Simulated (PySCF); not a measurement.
## Removing an electron from `CC(=S)[SiH2]P[SiH3]`

Species: C₂H₉PSSi₂.
Atom-mapped SMILES: `[CH3:1][C:2](=[S:3])[SiH2:4][PH:5][SiH3:6]` (hydrogens: H7, H8, H9 on C1; H10, H11 on Si4; H12 on P5; H13, H14, H15 on Si6)

Cartesian coordinates in Å at the PBE0-D3(BJ)/def2-SVP level; atoms count from 1:
```
atom  x, y, z in Å
C1    -2.7369    0.4041    0.0834
C2    -1.3145    0.2334   -0.3354
S3    -0.6758    0.9786   -1.6352
Si4   -0.1756   -0.9008    0.6912
P5     1.5514   -1.4298   -0.6412
Si6    2.5736    0.5989   -0.5722
H7    -3.2406    1.1957   -0.4889
H8    -3.2745   -0.5486   -0.0712
H9    -2.8048    0.6195    1.1635
H10   -0.9334   -2.1280    1.0951
H11    0.1816   -0.1566    1.9425
H12    2.3160   -1.9970    0.4295
H13    2.6378    1.1778   -1.9429
H14    1.9085    1.5633    0.3572
H15    3.9713    0.3712   -0.0848
```

Level: PBE0/def2-SVPD (PySCF). Frontier orbitals with their largest atomic shares (Löwdin; up to four atoms above 4 %):

```csv
orbital,ε (eV),main atoms
HOMO−3,-8.73,"S3 33 %, C2 21 %, Si4 10 %, P5 8 %"
HOMO−2,-8.49,"P5 27 %, Si6 15 %, Si4 15 %, S3 12 %"
HOMO−1,-7.39,"P5 62 %, Si6 11 %, Si4 10 %, H12 6 %"
HOMO,-6.62,?
LUMO,-2.68,"S3 41 %, C2 39 %, C1 6 %, Si4 5 %"
LUMO+1,-0.27,"P5 25 %, Si4 23 %, Si6 11 %, H10 8 %"
LUMO+2,0.09,"P5 24 %, Si6 23 %, Si4 15 %, H14 7 %"
```

**Question.** What vertical ionisation energy does ΔSCF give, and how far is −ε(HOMO) from it?

**Answer.** ΔSCF: 8.43 eV (814 kJ/mol; threshold wavelength 147 nm); ⟨S²⟩ of the doublet left behind is 0.760, against 0.75 for a pure doublet. −ε(HOMO) is 6.62 eV, 1.81 eV below it. For the exact functional −ε(HOMO) would equal the first vertical ionisation energy; PBE0 (global hybrid, 25 % exact exchange) falls short of its own ΔSCF value by 21 %.

**Question.** On which atoms does the HOMO lie?

**Answer.** S3 (thiocarbonyl sulfur) 67 %, C2 (thiocarbonyl carbon) 14 %, Si4 (SiH2 silicon) 6 %, C1 (methyl carbon) 4 %, so more than half of it is on one atom. The HOMO−1 lies 0.77 eV lower.

**Question.** And the vertical electron affinity, the fundamental gap, Mulliken's electronegativity and the hardness (with the factor ½)?

**Answer.** EA = 1.02 eV by ΔSCF (−ε(LUMO) = 2.68 eV). IE − EA = 7.41 eV against an orbital gap of 3.94 eV; (IE + EA)/2 = 4.72 eV; (IE − EA)/2 = 3.71 eV. Parr's electrophilicity index (IE + EA)²/[8(IE − EA)] is 1.51 eV.

**Question.** With α = 131.1 au, estimate the like-pair dispersion coefficient by London's formula C6 = (3/4)α²I.

**Answer.** I = 0.3098 Eh, so C6 ≈ 4000 au, a rough estimate.

**Question.** What kinetic energy would electrons from this vertical process carry with He II light (40.814 eV)?

**Answer.** 40.81 − 8.43 = 32.38 eV.

**Question.** What total energies stand behind the ΔSCF value?

**Answer.** E(N) = -1399.07742 Eh and E(N − 1) = -1398.76757 Eh at the same geometry, 0.30985 Eh apart. With one more electron, E(N + 1) = -1399.11481 Eh.

Geometry: PBE0-D3(BJ)/def2-SVP, one conformer, isolated molecule.

The TDDFT PBE0/def2-SVPD run behind this (15 atoms in its input) took 2.9 min of wall time on one thread of Arm Neoverse V1, with a peak memory of 1 GiB. The host was shared, so the time is rough.
